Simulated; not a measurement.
Consider the adduct formation: `CB(C)Cl` + NH₃ → `C[B-](C)([NH3+])Cl`.

Gas-phase electronic energies from the program, PBE0-D4/def2-TZVP geometries. CCSD(T)/CBS is the MP2 limit (def2-TZVPP, def2-QZVPP) plus CCSD(T) − MP2 in def2-TZVPP, frozen cores. This one scheme is used for every species. DFT in def2-TZVPP. One conformer a species, not always the lowest.

CCSD(T)/CBS gives -89.4 kJ/mol.

Another level gave -75.4 kJ/mol. Which?
A. B2PLYP/def2-TZVPP
B. BHLYP/def2-TZVPP
C. ωB97M-V/def2-TZVPP
D. r2SCAN0-D4/def2-TZVPP

A. B2PLYP -75.4, ωB97M-V -89.0, BHLYP -71.0, r2SCAN0-D4 -93.2 kJ/mol.

Largest T1 diagnostic among the species: 0.010.

Leaving LDA and LC-ωPBE aside and taking each functional with its dispersion term where it has one, the values, not all of them listed here, spread over 20.5 kJ/mol, from PBE-QIDH to BLYP-D4. LDA lies −46.5 kJ/mol from PBE without D4. From r2SCAN to r2SCAN0 (25 % exact exchange), in def2-TZVPP and without D4, ΔE moves by −3.8 kJ/mol. The D4 term adds −17.5 kJ/mol with B3LYP and −9.4 kJ/mol with PBE0; it sums over pairs of atoms, weighted by their polarisabilities, and B3LYP, whose exchange is more repulsive, gets the larger term.

B3LYP here is the variant with VWN-RPA as its local correlation; programs differ in this.

CCSD(T)/CBS has its own doubt, a few kJ/mol and more with outer-core shells, so smaller differences from it don't rank the levels.

Wall-clock times of runs on species here (4 to 14 atoms): BLYP-D4/def2-TZVPP single point (3 runs), 0.46 to 3.3 s each; PBE0-D4/def2-TZVP vibrational analysis (3 runs), 7.5 s to 4.7 min each. They ran on 2 to 4 threads of various AMD EPYC, Arm Neoverse and Intel Xeon processors. The hosts were shared, and the program was a development build.
